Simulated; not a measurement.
`FCc1ccccc1` at its PBE0-D4/def2-TZVP geometry, where that method's forces vanish. Charge 0, multiplicity 1.

```json
{"atom": "F1", "x (Å)": "1.804", "y (Å)": "-0.104", "z (Å)": "-2.398"}
{"atom": "C2", "x (Å)": "0.928", "y (Å)": "0.794", "z (Å)": "-1.830"}
{"atom": "C3", "x (Å)": "0.299", "y (Å)": "0.246", "z (Å)": "-0.584"}
{"atom": "C4", "x (Å)": "-0.630", "y (Å)": "1.022", "z (Å)": "0.103"}
{"atom": "C5", "x (Å)": "-1.225", "y (Å)": "0.544", "z (Å)": "1.258"}
{"atom": "C6", "x (Å)": "-0.899", "y (Å)": "-0.717", "z (Å)": "1.738"}
{"atom": "C7", "x (Å)": "0.024", "y (Å)": "-1.491", "z (Å)": "1.056"}
{"atom": "C8", "x (Å)": "0.623", "y (Å)": "-1.013", "z (Å)": "-0.102"}
{"atom": "H9", "x (Å)": "1.488", "y (Å)": "1.709", "z (Å)": "-1.609"}
{"atom": "H10", "x (Å)": "0.163", "y (Å)": "1.031", "z (Å)": "-2.577"}
{"atom": "H11", "x (Å)": "-0.890", "y (Å)": "2.009", "z (Å)": "-0.268"}
{"atom": "H12", "x (Å)": "-1.947", "y (Å)": "1.157", "z (Å)": "1.785"}
{"atom": "H13", "x (Å)": "-1.365", "y (Å)": "-1.092", "z (Å)": "2.642"}
{"atom": "H14", "x (Å)": "0.284", "y (Å)": "-2.477", "z (Å)": "1.425"}
{"atom": "H15", "x (Å)": "1.345", "y (Å)": "-1.618", "z (Å)": "-0.637"}
```

Q: For each bond, give half the difference of the two atoms' forces along it (eV/Å; positive pushes the atoms apart) under PBE-D4, r2SCAN-D4, B3LYP-D4, ωB97M-V in def2-TZVPP. (Estimate.)

A: the program gave:
| bond | length (Å) | PBE-D4 | r2SCAN-D4 | B3LYP-D4 | ωB97M-V |
| --- | --- | --- | --- | --- | --- |
| F1–C2 | 1.378 | 0.51 | 0.33 | 0.41 | 0.28 |
| C2–C3 | 1.499 | -0.20 | -0.07 | 0.02 | 0.16 |
| C2–H9 | 1.095 | 0.10 | -0.05 | -0.14 | -0.17 |
| C2–H10 | 1.095 | 0.10 | -0.06 | -0.14 | -0.17 |
| C3–C4 | 1.391 | 0.09 | 0.08 | 0.05 | -0.01 |
| C4–C5 | 1.384 | 0.11 | 0.09 | 0.10 | 0.05 |
| C4–H11 | 1.086 | 0.01 | -0.09 | -0.14 | -0.08 |
| C5–C6 | 1.388 | 0.11 | 0.09 | 0.11 | 0.06 |
| C5–H12 | 1.084 | 0.00 | -0.09 | -0.15 | -0.09 |
| C6–C7 | 1.385 | 0.13 | 0.09 | 0.11 | 0.04 |
| C6–H13 | 1.084 | 0.00 | -0.09 | -0.14 | -0.09 |
| C7–C8 | 1.388 | 0.09 | 0.09 | 0.10 | 0.08 |
| C7–H14 | 1.084 | 0.00 | -0.09 | -0.15 | -0.09 |
| C8–H15 | 1.083 | 0.01 | -0.10 | -0.15 | -0.09 |

B3LYP here is the variant with VWN-RPA as its local correlation; programs differ in this.

Wall-clock times of runs on this molecule (15 atoms): PBE-D4/def2-TZVPP single point, 6 s; PBE0-D4/def2-TZVPP single point, 12 s; B3LYP-D4/def2-TZVPP single point, 19 s; B97M-V/def2-TZVPP single point, 23 s; PBE0-D4/def2-TZVP relaxation, 52 s; PBE0-D4/def2-TZVP vibrational analysis, 10 min. They ran on 4 threads of Arm Neoverse V1. The hosts were shared, and the program was a development build.
